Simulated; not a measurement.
Reactions of `CNC(C)=N`.

Gas-phase electronic energies from the program, PBE0-D4/def2-TZVP geometries. CBS: MP2 limit from def2 TZ/QZ plus the TZ coupled-cluster correction, frozen cores. This one scheme is used for every species, atoms too. Functionals use def2-TZVPP. No spin–orbit coupling; open shells (•) take unrestricted orbitals. Spin–orbit coupling would lower the free atoms: a little for C. def2 core potentials past Kr. For In, Mg outer-core shells are correlated without core-valence functions, so the limit isn't a true one: a few kJ/mol of doubt a bond, and 10 to 20 or more in all where bonds break to atoms. Each species was taken in one conformer, which may not be the lowest.

```json
{"reaction": "`CNC(C)=N` + `[SH][Mg][Cl]` → `C[S][Mg][Cl]` + `CNC=N`", "ωB97X-V (kJ/mol)": "60", "HF/CBS(def2) (kJ/mol)": "61", "ωB97M-V (kJ/mol)": "60", "CCSD(T)/CBS(def2) (kJ/mol)": "59"}
{"reaction": "`CNC(C)=N` + `CB(N)Cl` → `CNB(C)Cl` + `CNC=N`", "ωB97X-V (kJ/mol)": "58", "HF/CBS(def2) (kJ/mol)": "60", "ωB97M-V (kJ/mol)": "60", "CCSD(T)/CBS(def2) (kJ/mol)": "58"}
{"reaction": "`CNC(C)=N` + `[AlH2][O][SiH3]` → `[CH3][AlH][O][SiH3]` + `CC(=N)N`", "ωB97X-V (kJ/mol)": "-61", "HF/CBS(def2) (kJ/mol)": "-58", "ωB97M-V (kJ/mol)": "-67", "CCSD(T)/CBS(def2) (kJ/mol)": "-66"}
{"reaction": "`CNC(C)=N` + H₂ → `CNC=N` + CH₄", "ωB97X-V (kJ/mol)": "-41", "HF/CBS(def2) (kJ/mol)": "-58", "ωB97M-V (kJ/mol)": "-41", "CCSD(T)/CBS(def2) (kJ/mol)": "-41"}
{"reaction": "`CNC(C)=N` → `N[C@H]1C[C@@H]1N`", "ωB97X-V (kJ/mol)": "91", "HF/CBS(def2) (kJ/mol)": "112", "ωB97M-V (kJ/mol)": "94", "CCSD(T)/CBS(def2) (kJ/mol)": "96"}
{"reaction": "`CNC(C)=N` → 3 C• + 8 H• + 2 N•", "ωB97X-V (kJ/mol)": "5091", "HF/CBS(def2) (kJ/mol)": "3588", "ωB97M-V (kJ/mol)": "5096", "CCSD(T)/CBS(def2) (kJ/mol)": "5063"}
{"reaction": "`CNC(C)=N` + `[CH3][In]([NH2])[OH]` → `C[O][In]([CH3])[NH2]` + `CC(=N)N`", "ωB97X-V (kJ/mol)": "40", "HF/CBS(def2) (kJ/mol)": "34", "ωB97M-V (kJ/mol)": "41", "CCSD(T)/CBS(def2) (kJ/mol)": "43"}
{"reaction": "`CNC(C)=N` → `[CH2]` (triplet) + `CC(=N)N`", "ωB97X-V (kJ/mol)": "429", "HF/CBS(def2) (kJ/mol)": "271", "ωB97M-V (kJ/mol)": "419", "CCSD(T)/CBS(def2) (kJ/mol)": "417"}
{"reaction": "`CNC(C)=N` + HCl → `CC(=N)Cl` + CH₃NH₂", "ωB97X-V (kJ/mol)": "44", "HF/CBS(def2) (kJ/mol)": "45", "ωB97M-V (kJ/mol)": "42", "CCSD(T)/CBS(def2) (kJ/mol)": "41"}
{"reaction": "`CNC(C)=N` → `C/N=C/NC`", "ωB97X-V (kJ/mol)": "43", "HF/CBS(def2) (kJ/mol)": "42", "ωB97M-V (kJ/mol)": "44", "CCSD(T)/CBS(def2) (kJ/mol)": "45"}
```

Largest T1 diagnostic: 0.015, for `C[O][In]([CH3])[NH2]`.

Wall times of runs on species here (2 to 13 atoms): PBE0-D4/def2-TZVPP single point (19 runs), 0.05 to 7 s each on 2 to 4 threads, plus one NVIDIA H100 GPU for one of the runs; wB97X-V/def2-TZVPP single point (19 runs), 0.15 to 16 s each on 2 to 4 threads, plus one NVIDIA H100 GPU for one of the runs; PBE0-D4/def2-TZVP relaxation (19 runs), 0.15 to 78 s each on 2 to 4 threads, plus one NVIDIA H100 GPU for one of the runs; PBE0-D4/def2-TZVP vibrational analysis (17 runs), 0.15 s to 3.6 min each on 2 to 4 threads, plus one NVIDIA H100 GPU for one of the runs. They ran on various AMD EPYC, Arm Neoverse and Intel Xeon processors (where recorded). Some hosts and some GPUs were shared, so the times are rough. The program was a development build.
